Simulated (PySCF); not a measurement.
# Gas-phase XPS of `C[N+](C)([AlH3-])CB(O)O`, computed

Compound: C3H13AlBNO2.
Structure used (PBE0-D3(BJ)/def2-SVP), in Å, numbered top down from 1:
```xyz
21
C3H13AlBNO2 angstrom
C     -1.3226    1.0307    1.2458
N     -0.5116    0.4217    0.1997
C     -1.0910    0.6920   -1.1109
Al    -0.5949   -1.8661    0.6025
C      0.8851    0.8524    0.2650
B      1.7843   -0.1953   -0.4974
O      1.1246   -1.3772   -0.7092
O      3.0693   -0.0753   -0.8921
H     -1.3593    2.1315    1.1407
H     -0.9060    0.7692    2.2284
H     -2.3424    0.6250    1.1913
H     -0.4912    0.2126   -1.8978
H     -2.1045    0.2692   -1.1502
H     -1.1418    1.7786   -1.3172
H     -0.2166   -3.3451    0.0317
H      0.0815   -1.5628    2.0402
H     -2.1851   -1.6396    0.3863
H      1.0157    1.9046   -0.0600
H      1.2045    0.8083    1.3220
H      1.6163   -2.1454   -1.0270
H      3.4620    0.7823   -0.7042
```

Method: PySCF 2.14.0, delta-SCF UKS SCAN, pcX-2 on the ionised atom, pcseg-1 elsewhere, spin-free X2C. These are vertical core ionisation energies against the vacuum level, from separate self-consistent calculations with and without the core hole.

List the computed XPS lines with their assignment.

```csv
atom(s),environment,level,binding energy (eV),above the level's lowest (eV),count
C1/C3,N-methyl carbon,C 1s,291.51,0.00,2
C5,sp3 carbon bound to nitrogen,C 1s,291.58,+0.07,1
N2,nitrogen bonded to Al and 3 C,N 1s,405.71,0.00,1
O7/O8,boron-bound oxygen,O 1s,540.02,0.00,2
Al4,aluminium bonded to N and 3 H,Al 1s,1565.12,0.00,1
```

The 2 C 1s values lie within 0.07 eV of each other; Gaussian lines of 0.5 eV full width would blend them into one maximum.

Which photon energy gives electrons from Al 1s of Al4 a kinetic energy of 100 eV, and what is their de Broglie wavelength?

hν = 1565.12 + 100 = 1665.12 eV, recoil neglected; λ = 12.264 Å/√(E/eV) = 1.23 Å.

One atom of each set of topologically equivalent atoms was ionised and stands for the set; in this conformer not all members are related by symmetry, and their own values weren't computed. Not every level is listed. No level of boron is listed. One conformer (not necessarily the lowest) at the PBE0-D3(BJ)/def2-SVP geometry, without solvent, vibrations or thermal averaging.

The run took 3.0 min of wall time on one thread of an Arm Neoverse V1, shared host with 32 logical CPUs at a one-minute load of 27, and the process peaked at 0.82 GiB of memory.
